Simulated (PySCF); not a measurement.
Predicted microwave data (PySCF, PBE0-D3(BJ)/def2-SVP geometry optimisation, gas phase) for one isomer of C3H7ClSi:

```
Rotational constants : A = 5782, B = 1538, C = 1346 MHz
Dipole components    : |μa| = 0.54 D, |μb| = 1.30 D, |μc| = 0.08 D
Inertial defect      : -40.49 u·Å²
κ                    : -0.91
```

Task: Which candidate fits, each taken in the one conformer that was computed?
A. `[SiH3:1][CH2:2]/[CH:3]=[CH:4]\[Cl:5]` with Si1–C2–C3–C4 -92°
B. `C[Si]1(Cl)CC1`

Result: A. It is [SiH3]C/C=C\Cl, a near-prolate asymmetric top, point group C1. The candidates at the same level (rigid rotor, commonest isotopes):

```tsv
SMILES	A (MHz)	B (MHz)	C (MHz)	μa (D)	μb (D)	μc (D)	Δ (u·Å²)	point group	rotor
C[Si]1(Cl)CC1	4018	2533	1806	1.33	1.26	0.00	-45.40	near Cs	asymmetric top
[SiH3]C/C=C\Cl	5782	1538	1346	0.54	1.30	0.08	-40.49	C1	near-prolate asymmetric top
```

`C[Si]1(Cl)CC1` has B 65 % too high. No structure here is proved a minimum.

Of two timed runs behind this (PBE0-D3(BJ)/def2-SVP geometry optimisation; inputs of 12 atoms), the shorter took 39 s of wall time and the longer 44 s, on one thread of Arm Neoverse V1 or Arm Neoverse V2. The hosts were shared, so the times are rough.
